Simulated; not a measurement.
The inner images of a band of CH₆N₂OSn (11 atoms, charge 0, multiplicity 1) are given out of order.

Method: RKS LDA/def2-SVP.

Initial state:

```xyz
11
Properties=species:S:1:pos:R:3
N -0.301 0.577 1.404
C 0.912 0.224 0.997
N 1.142 -0.749 0.140
Sn 0.576 0.235 -1.922
O -1.306 0.282 -0.922
H -0.385 1.397 2.014
H -1.019 0.411 0.584
H 1.784 0.822 1.349
H 0.271 -1.306 0.046
H 0.212 -1.443 -2.481
H -1.821 -0.506 -1.186
```

Final state:

```xyz
11
Properties=species:S:1:pos:R:3
N -0.223 0.289 1.263
C 0.801 0.295 0.289
N 0.889 -1.020 -0.359
Sn 0.093 0.650 -1.833
O -1.720 0.507 -0.892
H -0.102 1.048 1.942
H -1.143 0.404 0.765
H 1.777 0.658 0.666
H 0.287 -1.697 0.144
H 1.841 -1.392 -0.483
H -2.434 0.199 -1.481
```

**Question.** Put them in order from the first end to the last, with their energies above the first end.
A.
```xyz
11
Properties=species:S:1:pos:R:3
N -0.232 0.354 1.283
C 0.835 0.311 0.358
N 0.834 -0.998 -0.257
Sn 0.145 0.670 -1.796
O -1.699 0.523 -0.924
H -0.178 1.194 1.871
H -1.123 0.389 0.717
H 1.805 0.659 0.773
H 0.295 -1.709 0.261
H 1.611 -1.334 -0.826
H -2.228 -0.116 -1.440
```
B.
```xyz
11
Properties=species:S:1:pos:R:3
N -0.305 0.511 1.403
C 0.896 0.184 0.923
N 1.156 -0.851 0.160
Sn 0.544 0.346 -1.806
O -1.383 0.369 -0.926
H -0.356 1.408 1.896
H -1.059 0.341 0.634
H 1.754 0.869 1.117
H 0.340 -1.494 0.124
H 0.415 -1.383 -2.223
H -1.935 -0.356 -1.280
```
C.
```xyz
11
Properties=species:S:1:pos:R:3
N -0.300 0.480 1.365
C 0.890 0.154 0.813
N 1.156 -0.948 0.159
Sn 0.453 0.475 -1.776
O -1.483 0.421 -0.996
H -0.314 1.390 1.833
H -1.090 0.347 0.660
H 1.754 0.844 0.946
H 0.341 -1.595 0.194
H 0.656 -1.290 -1.832
H -1.996 -0.334 -1.347
```
D.
```xyz
11
Properties=species:S:1:pos:R:3
N -0.284 0.441 1.328
C 0.883 0.189 0.634
N 1.112 -1.007 0.047
Sn 0.359 0.554 -1.802
O -1.542 0.421 -1.015
H -0.280 1.350 1.804
H -1.104 0.369 0.663
H 1.772 0.820 0.839
H 0.318 -1.638 0.272
H 0.859 -1.205 -1.381
H -2.027 -0.349 -1.369
```
E.
```xyz
11
Properties=species:S:1:pos:R:3
N -0.240 0.385 1.294
C 0.858 0.292 0.413
N 1.038 -1.059 -0.048
Sn 0.237 0.659 -1.779
O -1.616 0.423 -0.963
H -0.216 1.257 1.838
H -1.113 0.370 0.705
H 1.786 0.762 0.801
H 0.265 -1.654 0.287
H 1.203 -1.257 -1.070
H -2.138 -0.236 -1.458
```

**Answer.** B (+0.14 eV), C (+0.65 eV), D (+1.26 eV), E (+0.51 eV), A (+0.16 eV).

Time of the run: 60 s on 2 threads of Intel(R) Xeon(R) 6975P-C (Granite Rapids) (shared host), peak memory 0.19 GiB.
